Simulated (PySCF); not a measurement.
# A small calculation by hand: chemical shift, span and skew from a shielding tensor

Al(Cl)2(OH)(MeCN) (C2H4AlCl2NO), SMILES N#CC.[OH][Al]([Cl])[Cl] (of its parts, which are bonded in the computed structure), neutral, multiplicity 1. Atoms are numbered in the order given.

```xyz
11

Al     0.5317     0.2149    -0.5736
Cl     1.0700     1.9189     0.6001
Cl     1.6687    -1.5436    -0.1422
O     -0.0291     0.4640    -2.1881
H      0.5949     0.7212    -2.8839
C     -3.4482    -0.9074     1.4519
C     -2.2147    -0.5511     0.7848
N     -1.2212    -0.2652     0.2521
H     -3.3684    -1.9317     1.8676
H     -4.2892    -0.8728     0.7312
H     -3.6482    -0.1953     2.2774
```

Geometry: PBE-D3(BJ)/def2-SVP. The values are those of a single conformer.

GIAO shieldings from PBE/pcSseg-1 (PySCF), non-relativistic, no solvent. The symmetric part of the tensor of C6 has the principal values 167.4, 167.7, 196.9 ppm. The same nucleus in TMS has σ = 182.0 ppm at this level (PySCF, at its B3LYP-D3(BJ)/def2-TZVP geometry). Without spin–orbit terms, shifts of atoms bonded to Cl or Br come out too high.

### Question
Work out the isotropic shielding, the ¹³C shift against TMS, the span and the skew.

### Answer

σ(iso) = (σ11 + σ22 + σ33)/3 = 177.3 ppm. δ = σ(ref) − σ(iso) = 182.0 − (177.3) = 4.7 ppm.
Span Ω = σ33 − σ11 = 29.5 ppm. Skew κ = 3(σ(iso) − σ22)/Ω = 0.98, an axial tensor. Tumbling in solution averages the tensor to δ; in a static solid the shielding alone would spread this spin-1/2 line over Ω.
